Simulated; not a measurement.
Results of a calculation; reference values are marked as such.
Dispersion coefficients C6 (hartree bohr^6) between ground-configuration atoms and ions, from the Casimir-Polder integral (3/pi) of alpha_A(iw) alpha_B(iw). Level of theory: non-relativistic Kohn-Sham, LDA (Slater exchange, Perdew-Wang correlation), spin-polarised, spherical densities, point nucleus; open shells are filled with parallel spins first (spin-orbit coupling, left out, can overturn this in heavy ions) (a radial shooting solver on a logarithmic mesh with Libxc functionals). Response by self-consistent Sternheimer equations with the Hartree and adiabatic LDA kernel. For heavy and open-shell atoms this level of theory can miss by tens of per cent.

C6     Pa2+    Zn+     No   As2+    Ba
Pa2+  156.4
Zn+   101.6  70.92
No    559.7  440.4   3510
As2+  83.26  55.18  309.1  44.84
Ba    656.7  523.3   4286  363.5  5252

Static polarisabilities (bohr^3): Pa2+ ([Rn] 5f2 6d1) 18.61, Zn+ ([Ar] 3d10 4s1) 16.99, No ([Rn] 5f14 7s2) 207.8, As2+ ([Ar] 3d10 4s2 4p1) 10.21, Ba ([Xe] 6s2) 270.4. The combination rule 2 Ca Cb / ((alpha_b/alpha_a) Ca + (alpha_a/alpha_b) Cb) gives 623.9 for Pa2+-Ba, against 656.7 from the integral.

Time and hardware: 5 timed runs behind this needed 0.54 to 3.9 s of wall time each (median 1.1 s), on one thread (processor not recorded).
